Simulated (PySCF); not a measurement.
C3H8OSi2, SMILES [SiH2]1C=C[Si@H]1OC.

Geometry: B3LYP-D3(BJ)/def2-SVP. The structure was generated by enumeration; whether it is a known compound was not checked. The values are those of a single conformer.

Two levels are set side by side: PBE/def2-TZVP (PySCF) and B3LYP/def2-TZVP (PySCF). Same geometry, gas phase. Differences are taken from unrounded values.

| quantity | B3LYP |
|---|---|
| orbital gap (eV) | 6.28 |
| highest occupied level (eV) | -7.25 |
| lowest empty level (eV) | -0.97 |
| dipole moment (D) | 1.24 |
| mean polarisability (bohr³) | 91.7 |

Problem. What does PBE give, and how far is it from B3LYP? (An estimate is asked for; the answer gives what the named calculation found.)

Solution. 
```
quantity                       PBE  PBE minus B3LYP
---------------------------  -----  ---------------
orbital gap (eV)              4.44            -1.84
highest occupied level (eV)  -6.25             1.00
lowest empty level (eV)      -1.81            -0.84
dipole moment (D)             1.25             0.01
mean polarisability (bohr³)   94.7              3.0
```

Without exact exchange PBE keeps part of each electron's self-repulsion, which lifts occupied levels and narrows the gap. PBE's more diffuse valence density responds more strongly to a field. Differences between two approximate levels are no errors against the true value.

Rough cost on one machine, each run with all the roots and properties that it gave: B3LYP against PBE within a factor of 2.
